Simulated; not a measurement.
`[CH3][AlH][CH2][TeH]`, relaxed with RKS PBE-D4/def2-SVP from a rough embedded geometry. The force threshold is 0.03 eV/Å; the program also tests the step.

Charge 0, multiplicity 1. Te takes the def2 core potential.

Start:

```xyz
11

C     1.518    0.591    0.583
Al    0.472   -0.028   -0.918
C    -1.286   -0.849   -0.568
Te   -2.592    0.469    0.337
H     1.731    1.729    0.483
H     1.056    0.422    1.556
H     2.546    0.079    0.594
H     1.023    0.096   -2.448
H    -1.147   -1.808    0.092
H    -1.745   -1.207   -1.532
H    -1.576    0.505    1.823
```

```json
{"step": "1", "energy (eV)": "-16066.9041", "largest force (eV/Å)": "2.171", "largest move (Å)": "0.000"}
{"step": "2", "energy (eV)": "-16067.1433", "largest force (eV/Å)": "1.598", "largest move (Å)": "0.192"}
{"step": "3", "energy (eV)": "-16067.1945", "largest force (eV/Å)": "0.713", "largest move (Å)": "0.200"}
{"step": "4", "energy (eV)": "-16067.3406", "largest force (eV/Å)": "0.602", "largest move (Å)": "0.198"}
{"step": "5", "energy (eV)": "-16067.3862", "largest force (eV/Å)": "0.232", "largest move (Å)": "0.176"}
{"step": "6", "energy (eV)": "-16067.4266", "largest force (eV/Å)": "0.307", "largest move (Å)": "0.195"}
{"step": "7", "energy (eV)": "-16067.4622", "largest force (eV/Å)": "0.151", "largest move (Å)": "0.199"}
{"step": "8 (rejected)", "energy (eV)": "-16067.4538", "largest force (eV/Å)": "0.283", "largest move (Å)": "0.104"}
{"step": "9", "energy (eV)": "-16067.4704", "largest force (eV/Å)": "0.076", "largest move (Å)": "0.051"}
{"step": "10", "energy (eV)": "-16067.4748", "largest force (eV/Å)": "0.118", "largest move (Å)": "0.098"}
{"step": "11", "energy (eV)": "-16067.4766", "largest force (eV/Å)": "0.072", "largest move (Å)": "0.056"}
{"step": "12", "energy (eV)": "-16067.4773", "largest force (eV/Å)": "0.028", "largest move (Å)": "0.029"}
```

End:

```xyz
11

C     1.611    0.544    0.613
Al    0.362    0.125   -0.852
C    -1.126   -1.140   -0.545
Te   -2.355    0.668   -0.037
H     1.895    1.617    0.633
H     1.193    0.283    1.608
H     2.555   -0.033    0.496
H     0.533    0.639   -2.362
H    -1.209   -1.833    0.315
H    -1.657   -1.570   -1.419
H    -1.803    0.700    1.551
```

It took 17 s on 4 threads of an Arm Neoverse V1 on a shared host, with 0.16 GiB of host memory at the peak.
